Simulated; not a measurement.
Values are calculated unless marked as measured or tabulated.
B II, configuration [He] 2s2.

Code: a radial shooting solver on a logarithmic mesh with Libxc functionals. Model: non-relativistic Kohn-Sham, PBE, spin-polarised, spherical densities, point nucleus.

Energy parts (eV):
| part | energy |
|---|---|
| total | -661.058 |
| kinetic | 658.894 |
| electron-nucleus | -1485.228 |
| Hartree | 261.661 |
| exchange-correlation | -96.385 |

Orbitals (lengths in bohr, moments of r in powers of bohr; <r^-3> diverges for s and p1/2):
orbital  occ.  eigenvalue (eV)  <r^-3>   <1/r>     <r>
1s          2        -193.5739       -   4.654  0.3293
2s          2         -19.5054       -  0.8044   1.780

The highest occupied level is 2s at -19.505 eV. Summed over all electrons, <r^2> = 7.801 bohr^2, which gives a Langevin (diamagnetic) susceptibility term of -6.18 x 10^-6 cm^3/mol. The electron density at the nucleus is 73.2 e/bohr^3. Virial ratio -V/T = 2.00328.

Run time: the calculation behind this needed 0.05 s on one thread (processor not recorded).
